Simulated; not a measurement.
The polonium ion Po45+, 39 electrons, occupied as [Kr] 4d3 (the NIST ground configuration).

Calculated with a radial shooting solver on a logarithmic mesh with Libxc functionals: scalar-relativistic Kohn-Sham, LDA (Slater exchange, VWN5 correlation), spin-polarised, spherical densities, finite nucleus; open shells are filled with parallel spins first (spin-orbit coupling, left out, can overturn this in heavy ions); Fermi nuclear charge, rms radius 5.5628 fm.

Energy parts (eV):
part                       energy
total                  -566237.95
kinetic                 648920.53
electron-nucleus      -1326493.09
Hartree                 119556.59
exchange-correlation     -8221.97

Orbitals (lengths in bohr, moments of r in powers of bohr):
orbital  occ.  eigenvalue (eV)  <1/r>
1s up       1        -95324.56  105.1
1s down     1        -95324.37  105.1
2s up       1        -19001.31  24.72
2s down     1        -18997.35  24.72
2p up       3        -16543.11  21.54
2p down     3        -16539.69  21.54
3s up       1        -6202.068  9.262
3s down     1        -6199.299  9.264
3p up       3        -5498.616  8.352
3p down     3        -5495.657  8.354
3d up       5        -4818.525  7.822
3d down     5        -4814.837  7.822
4s up       1        -2828.132  4.426
4s down     1        -2818.515  4.425
4p up       3        -2569.651  4.068
4p down     3        -2560.190  4.065
4d up       3        -2301.473  3.804
4d down     0        -2291.981  3.802

The highest occupied level is 4d up at -2301.5 eV. Spin moment in Bohr magnetons: 3. For comparison, the ionisation energy in NIST's Atomic Spectra Database is 2345 eV (theoretical). In exact Kohn-Sham theory the highest level is minus the ionisation energy; the functional's error, spin-orbit coupling or QED terms that a run lacks, the filling of open shells and the uncertainty of a tabulated value can all part the two. The electron density at the nucleus is 3.475e+06 e/bohr^3 (large components only). Summed over all electrons, <r^2> = 2.083 bohr^2, which gives a Langevin (diamagnetic) susceptibility term of -1.65 x 10^-6 cm^3/mol. The density falls to 0.001 e/bohr^3 at r = 0.94 bohr.

Time and hardware: the calculation behind this took 0.16 s (wall time) on one thread (processor not recorded).
